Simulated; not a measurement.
Values are calculated unless marked as measured or tabulated.
All-electron atom: Tm3+ in [Kr] 4d10 4f12 5s1.75 5p6 6s0.25 (fractional occupations, a model configuration).

Code: a radial shooting solver on a logarithmic mesh with Libxc functionals. Model: scalar-relativistic Kohn-Sham, PBE, spin-polarised, spherical densities, finite nucleus; open shells are filled with parallel spins first (spin-orbit coupling, left out, can overturn this in heavy ions); Fermi nuclear charge, rms radius 5.2256 fm.

Energy parts (hartree):
total: -13563.8360
kinetic: 14739.9423
electron-nucleus: -33251.5323
Hartree: 5231.7670
exchange-correlation: -284.0131

Orbitals (lengths in bohr, moments of r in powers of bohr; <r^-3> diverges for s and p1/2):
1s up: occ. 1; eigenvalue (hartree) -2179.621; <1/r> 79.07
1s down: occ. 1; eigenvalue (hartree) -2179.620; <1/r> 79.07
2s up: occ. 1; eigenvalue (hartree) -368.8369; <1/r> 18.42
2s down: occ. 1; eigenvalue (hartree) -368.8353; <1/r> 18.42
2p up: occ. 3; eigenvalue (hartree) -325.8537; <r^-3> 15130; <1/r> 16.97
2p down: occ. 3; eigenvalue (hartree) -325.8523; <r^-3> 15130; <1/r> 16.97
3s up: occ. 1; eigenvalue (hartree) -83.93740; <1/r> 6.799
3s down: occ. 1; eigenvalue (hartree) -83.90287; <1/r> 6.801
3p up: occ. 3; eigenvalue (hartree) -70.91726; <r^-3> 3279; <1/r> 6.341
3p down: occ. 3; eigenvalue (hartree) -70.88272; <r^-3> 3281; <1/r> 6.343
3d up: occ. 5; eigenvalue (hartree) -54.82677; <r^-3> 433.0; <1/r> 6.008
3d down: occ. 5; eigenvalue (hartree) -54.80028; <r^-3> 433.3; <1/r> 6.010
4s up: occ. 1; eigenvalue (hartree) -17.61749; <1/r> 2.875
4s down: occ. 1; eigenvalue (hartree) -17.54665; <1/r> 2.874
4p up: occ. 3; eigenvalue (hartree) -13.33431; <r^-3> 743.7; <1/r> 2.628
4p down: occ. 3; eigenvalue (hartree) -13.26455; <r^-3> 743.0; <1/r> 2.627
4d up: occ. 5; eigenvalue (hartree) -7.64226; <r^-3> 82.78; <1/r> 2.324
4d down: occ. 5; eigenvalue (hartree) -7.57315; <r^-3> 82.67; <1/r> 2.323
4f up: occ. 7; eigenvalue (hartree) -1.41067; <r^-3> 12.22; <1/r> 1.758
4f down: occ. 5; eigenvalue (hartree) -1.34592; <r^-3> 12.10; <1/r> 1.749
5s up: occ. 1; eigenvalue (hartree) -3.16117; <1/r> 1.104
5s down: occ. 0.75; eigenvalue (hartree) -3.11928; <1/r> 1.099
5p up: occ. 3; eigenvalue (hartree) -2.13594; <r^-3> 101.0; <1/r> 0.9314
5p down: occ. 3; eigenvalue (hartree) -2.10287; <r^-3> 99.24; <1/r> 0.9254
6s up: occ. 0.25; eigenvalue (hartree) -0.91428; <1/r> 0.4368
6s down: occ. 0; eigenvalue (hartree) -0.89217; <1/r> 0.4408

The highest occupied level is 6s up at -24.879 eV. The spin density at the nucleus is 142.5 e/bohr^3 (1s 0.5, 2s -0.4, 3s -7.2, 4s 2.0, 5s 127.5, 6s 20.0). Spin moment in Bohr magnetons: 2.5. The electron density at the nucleus is 1.002e+06 e/bohr^3 (large components only). The density falls to 0.001 e/bohr^3 at r = 3.35 bohr. Summed over all electrons, <r^2> = 34.45 bohr^2, which gives a Langevin (diamagnetic) susceptibility term of -27.3 x 10^-6 cm^3/mol.

Cost: the calculation behind this needed 0.38 s of wall time on one thread (processor not recorded).
